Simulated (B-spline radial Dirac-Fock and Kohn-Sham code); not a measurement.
**X-ray form factors of astatine in several charge states**

Method: configuration-average Dirac-Fock orbitals. Computed with a radial finite-basis atomic code.

Configurations: At²⁶⁺ [Kr] 4d10 4f13; At²⁷⁺ [Kr] 4d10 4f12; At²⁹⁺ [Kr] 4d10 4f10; At³¹⁺ [Kr] 4d10 4f8; At³³⁺ [Kr] 4d10 4f6; At³⁴⁺ [Kr] 4d10 4f5. The first column is f₀ of At²⁶⁺, the others are differences from it.

| s (Å⁻¹) | At²⁶⁺ | Δ At²⁷⁺ | Δ At²⁹⁺ | Δ At³¹⁺ | Δ At³³⁺ | Δ At³⁴⁺ |
| --- | --- | --- | --- | --- | --- | --- |
| 0 | 59.000 | -1.000 | -3.000 | -5.000 | -7.000 | -8.000 |
| 0.1 | 58.565 | -0.980 | -2.942 | -4.908 | -6.877 | -7.862 |
| 0.2 | 57.288 | -0.922 | -2.776 | -4.642 | -6.520 | -7.462 |
| 0.3 | 55.254 | -0.832 | -2.517 | -4.228 | -5.962 | -6.837 |
| 0.4 | 52.587 | -0.719 | -2.192 | -3.705 | -5.254 | -6.042 |
| 0.5 | 49.447 | -0.594 | -1.828 | -3.118 | -4.456 | -5.143 |
| 0.7 | 42.420 | -0.348 | -1.103 | -1.930 | -2.826 | -3.297 |
| 0.9 | 35.419 | -0.154 | -0.516 | -0.950 | -1.452 | -1.729 |
| 1.1 | 29.312 | -0.034 | -0.139 | -0.299 | -0.514 | -0.643 |
| 1.4 | 22.557 | +0.035 | +0.093 | +0.129 | +0.139 | +0.133 |
